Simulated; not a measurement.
Reactions of CH3ClTe, SMILES `ClC[TeH]`.

Calculated with an electronic-structure code (gas phase, PBE0-D4/def2-TZVP geometries, no zero-point term in ΔE). CCSD(T)/CBS is the MP2 limit (def2-TZVPP, def2-QZVPP) plus CCSD(T) − MP2 in def2-TZVPP, frozen cores. This one scheme is used for every species. Double bonds are as drawn, so ΔE can hold a change between cis and trans. DFT in def2-TZVPP. def2 core potentials past Kr. For Sn, Te outer-core shells are correlated without core-valence functions, which leaves a few kJ/mol of doubt a bond. Each species was taken in one conformer, which may not be the lowest.

```tsv
reaction	CCSD(T)/CBS(def2) (kcal/mol)
`ClC[TeH]` + `C=N` → `C=NC[TeH]` + HCl	-6.5
`ClC[TeH]` + `NC[SiH2]F` → `NC([TeH])[SiH2]F` + `CCl`	-7.9
`ClC[TeH]` + `C=C=O` → `O=C=C[TeH]` + `CCl`	-5.8
`ClC[TeH]` + `CC=N` → `C/C=N\C[TeH]` + HCl	?
`ClC[TeH]` + `CCOC` → `CCOCCCl` + H₂Te	-4.2
`ClC[TeH]` + `[CH3][SnH2][F]` → `[CH3][SnH]([F])[CH2]Cl` + H₂Te	-7.7
`ClC[TeH]` + `CCF` → `CC(F)[TeH]` + `CCl`	?
`ClC[TeH]` + `C/C=N/C` → `C/C=N\C[TeH]` + `CCl`	?
`ClC[TeH]` + `FC(F)F` → `FC(F)(F)[TeH]` + `CCl`	4.6
```

Task: Fill in the missing values. (An estimate is asked.)

Result: the program gave: `ClC[TeH]` + `CC=N` → `C/C=N\C[TeH]` + HCl: -4.0 kcal/mol; `ClC[TeH]` + `CCF` → `CC(F)[TeH]` + `CCl`: -0.5 kcal/mol; `ClC[TeH]` + `C/C=N/C` → `C/C=N\C[TeH]` + `CCl`: -1.3 kcal/mol.

Largest T1 diagnostic: 0.016, for `C=C=O`.

Wall-clock times of runs on species here: PBE0-D4/def2-TZVP vibrational analysis (17 runs), 1.5 s to 5.2 min each. They ran on 2 to 4 threads of various AMD EPYC and Arm Neoverse processors (where recorded), plus one NVIDIA H100 GPU for one of the runs. Some shared hosts and GPUs; development build.
